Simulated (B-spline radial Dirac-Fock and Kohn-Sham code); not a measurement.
# Photoelectron lines of Th at 4000 eV

System: the Th atom, [Rn] 6d2 7s2.

Input of the calculation (task.json; shells as n, l, electrons):

```json
{"items": [{
  "Z": 90,
  "q": 0,
  "cfg": [[1, 0, 2], [2, 0, 2], [2, 1, 6], [3, 0, 2], [3, 1, 6], [3, 2, 10], [4, 0, 2], [4, 1, 6], [4, 2, 10], [4, 3, 14], [5, 0, 2], [5, 1, 6], [5, 2, 10], [6, 0, 2], [6, 1, 6], [6, 2, 2], [7, 0, 2]],
  "A": 232,
  "rrms": 5.7848,
  "do": ["binding", "quiet", "photo", "scan"],
  "hv": [21.22, 40.81, 60, 80, 100, 150, 200, 300, 400, 600, 800, 1000, 1253.6, 1486.9, 2000, 2984.4, 4000, 5414.7, 6000, 8047.8, 9251.7, 12000, 15000, 17479.3, 22162.9, 30000, 40000, 59318.2, 80000, 100000, 150000, 200000]
}]}
```

Launch: `python xray_run.py task.json out`

These are calculated numbers from a radial atomic solver; the model is a relativistic central-field model (Hartree-Slater potential of the initial state, Latter tail, multipole expansion of the photon field, Dirac-Fock thresholds). The asymmetry parameter β is from the dipole term alone. Kinetic energies are from the vacuum level. Open shells are spread statistically over j, without multiplet splitting.

```
subshell  electrons  binding (eV)  kinetic (eV)  σ (kb)     β
   3d3/2          4        3501.6         498.4     141  0.60
   3d5/2          6        3343.0         657.0     195  0.84
      4s          2        1344.9        2655.1    7.48  1.79
   4p1/2          2        1186.1        2813.9    9.46  1.64
   4p3/2          4         982.3        3017.7    22.3  1.63
   4d3/2          4         727.5        3272.5    23.8  1.37
   4d5/2          6         689.9        3310.1    32.6  1.36
   4f5/2          6         353.4        3646.6    11.0  1.05
   4f7/2          8         344.2        3655.8    13.7  1.02
      5s          2         307.0        3693.0    2.06  1.81
   5p1/2          2         244.3        3755.7    2.38  1.72
   5p3/2          4         198.1        3801.9    5.23  1.70
   5d3/2          4         103.0        3897.0    4.28  1.43
   5d5/2          6         96.13        3903.9    5.79  1.39
      6s          2         53.65        3946.4   0.439  1.82
   6p1/2          2         33.56        3966.4   0.437  1.72
   6p3/2          4         25.46        3974.5   0.896  1.71
   6d3/2        0.8          5.38        3994.6  0.0789  1.43
   6d5/2        1.2          5.05        3995.0   0.102  1.39
      7s          2          5.41        3994.6  0.0595  1.82
```

Branching ratios of the spin-orbit partners (statistical value in brackets): 3d 1.38 (1.50), 4p 2.36 (2.00), 4d 1.37 (1.50), 4f 1.24 (1.33), 5p 2.20 (2.00), 5d 1.35 (1.50), 6p 2.05 (2.00), 6d 1.29 (1.50).
